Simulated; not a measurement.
Highest harmonic wavenumber: PBE against B3LYP (VWN5) for 6 species with O–H bonds (cm⁻¹; each level at its own relaxed geometries; where no basis is named, def2-TZVP; DFT functionals carry a dispersion term only where D3 is named).

```json
[
 {"species": "Si(OH)4 (SMILES O[Si](O)(O)O), singlet", "quantity": "highest mode", "PBE": "3768"},
 {"species": "Ge(OH)4 (SMILES [OH][Ge]([OH])([OH])[OH]), singlet", "quantity": "highest mode", "PBE": "3720"},
 {"species": "GaF(OH)2, singlet", "quantity": "highest mode", "PBE": "3722"},
 {"species": "[BH4O3]+ (SMILES OB(O)[OH2+]), singlet", "quantity": "highest mode", "PBE": "3741"},
 {"species": "[GeH5O4]+ (SMILES [OH][Ge]([OH])([OH])[OH2+]), singlet", "quantity": "highest mode", "PBE": "3681"},
 {"species": "SiCl3(OH), singlet", "quantity": "highest mode", "PBE": "3749"}
]
```

### Question
Predict the sign and size of the difference between PBE and B3LYP (VWN5) for these rows.

### Answer
Over these rows PBE lies above B3LYP (VWN5) in 0 and below it in 6. Mean signed difference -101.0 cm⁻¹ (median -102.2), mean absolute 101.0 cm⁻¹. Range: -107 (Ge(OH)4 (SMILES [OH][Ge]([OH])([OH])[OH]), singlet) to -88 ([BH4O3]+ (SMILES OB(O)[OH2+]), singlet); nearest: [BH4O3]+ (SMILES OB(O)[OH2+]), singlet.

```tsv
species	quantity	PBE	B3LYP (VWN5)	PBE − B3LYP (VWN5)
Si(OH)4 (SMILES O[Si](O)(O)O), singlet	highest mode	3768	3870	-103
Ge(OH)4 (SMILES [OH][Ge]([OH])([OH])[OH]), singlet	highest mode	3720	3826	-107
GaF(OH)2, singlet	highest mode	3722	3828	-106
[BH4O3]+ (SMILES OB(O)[OH2+]), singlet	highest mode	3741	3829	-88
[GeH5O4]+ (SMILES [OH][Ge]([OH])([OH])[OH2+]), singlet	highest mode	3681	3782	-101
SiCl3(OH), singlet	highest mode	3749	3850	-102
```

Modes are matched by rank, not by symmetry. B3LYP (VWN5) is itself an approximate functional, so these are differences between two approximations. How the rows were picked: each rests on the lowest structure that B3LYP (VWN5) found for a species, here main-group singlets alone with hydrogen on one element at most, and only if it has the bonds drawn (isomer and cluster sets apart). 6 such values of this class stand on points that pass the checks (modes over 15 cm⁻¹, clear bonding, no singlet with degenerate open orbitals and, where defined, T1 under 0.022 for singlets or 0.03 for open shells and <S²> within 0.1 of the pure value); species with a large T1 in CCSD(T) are not taken. For 6 of them PBE reaches like points (same bonds, angles within 12°, torsions within 30°, angle sums at three-coordinate atoms within 8°) that pass too. All of them are shown. Differences are taken before rounding.
